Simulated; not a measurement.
Reactions of CH$_{3}$FO$_{2}$Si (`O=CO[SiH2]F`).

Isolated molecules relaxed with PBE0-D4/def2-TZVP; ΔE leaves out vibrations. CBS: MP2 limit from def2 TZ/QZ plus the TZ coupled-cluster correction, frozen cores. This one scheme is used for every species. Functionals use def2-TZVPP. B3LYP here is the variant with VWN-RPA as its local correlation; programs differ in this. For Se outer-core shells are correlated without core-valence functions, which leaves a few kJ/mol of doubt a bond. Scalar relativity is left out up to krypton. Each species was taken in one conformer, which may not be the lowest.

```tsv
reaction	CCSD/CBS(def2) (kcal/mol)	PBE0-D4 (kcal/mol)	B3LYP-D4 (kcal/mol)	B2PLYP (kcal/mol)
`O=CO[SiH2]F` + `OC[SeH]` → `F[SiH2]OC[SeH]` + `O=CO`	-3.9	-4.6	-4.7	-3.8
`O=CO[SiH2]F` + `[SiH3]S` → `F[SiH2][SiH2]S` + `O=CO`	25.2	19.5	23.2	25.2
`O=CO[SiH2]F` + `CC(=O)O` → `CC(=O)O[SiH2]F` + `O=CO`	-0.7	-1.2	-0.6	-0.6
`O=CO[SiH2]F` + `BCS` → `BCS[SiH2]F` + `O=CO`	6.8	3.0	5.6	6.5
`O=CO[SiH2]F` + `OCC1CO1` → `O=COCC1CO1` + `O[SiH2]F`	-5.5	-5.5	-5.6	-5.7
`O=CO[SiH2]F` + `N[SiH2][SiH3]` → `F[SiH2]N[SiH2][SiH3]` + `O=CO`	3.2	1.4	2.5	3.3
`O=CO[SiH2]F` + `C[SiH2]O` → `O=CC[SiH2]O` + `O[SiH2]F`	4.0	4.7	5.2	5.5
```

Q: Give the CCSD(T)/CBS values in the same order. (An estimate is asked.)

A: The calculation gave: -4.0, 24.6, -0.9, 6.1, -5.8, 2.9, 3.9 kcal/mol.

Largest T1 diagnostic: 0.016, for `O=CO`.

Wall-clock times of runs on species here (5 to 13 atoms): PBE0-D4/def2-TZVPP single point (17 runs), 1.1 to 7.5 s each on 2 to 4 threads, plus one NVIDIA H100 GPU for one of the runs; PBE0-D4/def2-TZVP vibrational analysis (13 runs), 28 s to 4.9 min each on 2 to 4 threads. They ran on various AMD EPYC, Arm Neoverse and Intel Xeon processors (where recorded). Some hosts and some GPUs were shared, so the times are rough. The program was a development build.
